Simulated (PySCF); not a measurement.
**Static response to an electric field**

Species: C3H7ClO3Si.
Geometry (GFN2-xTB, Å), atoms numbered from 1 in this order:
```xyz
15
C3H7ClO3Si angstrom
Cl     3.3466   -0.0901    0.9850
Si     1.7264   -0.0920   -0.1473
O      0.8448   -1.3322    0.4159
C     -0.5077   -1.5725    0.1548
C     -1.3442   -0.2973    0.2733
O     -0.9887    0.6381   -0.7328
C     -0.2239    1.7130   -0.3060
O      1.0368    1.3564    0.1494
H      2.0185   -0.2538   -1.5640
H     -0.6154   -1.9746   -0.8579
H     -0.8537   -2.3126    0.8811
H     -2.4012   -0.5423    0.1298
H     -1.2016    0.1398    1.2668
H     -0.7182    2.2631    0.5117
H     -0.1229    2.3650   -1.1818
```

Level: B3LYP/def2-SVPD (PySCF), static field, nuclei fixed, core orbitals frozen in the response. The polarisability tensor in these axes (au):

```
x   91.35  1.26  3.73
y    1.26 79.06 -1.71
z    3.73 -1.71 71.76
```

Question: Give the principal values, the mean and the anisotropy Δα = √{½[(α1 − α2)² + (α2 − α3)² + (α1 − α3)²]}.

Answer: Principal values 70.64, 79.43 and 92.11 au; mean 80.73 au = 11.96 Å³ = 13.31 × 10⁻⁴⁰ C²·m²/J; Δα = 18.69 au (23 % of the mean).

Question: What is the dipole moment, and where does it point?

Answer: (-2.84, -0.09, -0.34) D, 2.86 D in size, pointing from the negative to the positive side. Measured along this direction, the outermost atoms are Cl1 at the negative end and H12 at the positive end.

Question: Rayleigh depolarisation ratio (linearly polarised light, static tensor)?

Answer: ρ = 3Δα²/(45ᾱ² + 4Δα²) = 1048.2/(293244 + 1397.6) = 0.00356.

Question: Sum over states: ᾱ = Σ f/ω², ω in Eh. What share falls to these 8 lowest TDDFT singlets (eV, f)? 7.31, 0.0161; 7.69, 0.0331; 7.77, 0.0086; 7.83, 0.0195; 7.99, 0.0057; 8.10, 0.0339; 8.15, 0.0195; 8.18, 0.0218.

Answer: They add up to 1.88 au, 2.3 % of the 80.73 au; the largest single term is 0.41 au, from the state at 7.69 eV. Terms in order: 0.22, 0.41, 0.11, 0.24, 0.07, 0.38, 0.22, 0.24 au. Higher excitations give the rest. The strengths listed sum to 0.158.

Question: What molar refraction does this α imply?

Answer: Lorentz–Lorenz: R = (4π/3)N_A α = 2.5225 cm³/(mol·Å³) × 11.96 Å³ = 30.2 cm³/mol, in the limit of long wavelengths.

Geometry: GFN2-xTB, one conformer, isolated molecule.

The TDDFT B3LYP/def2-SVPD run behind this (15 atoms in its input) took 97 s on one thread of Arm Neoverse N1, with a peak memory of 0.93 GiB. The host was shared, so the time is rough.
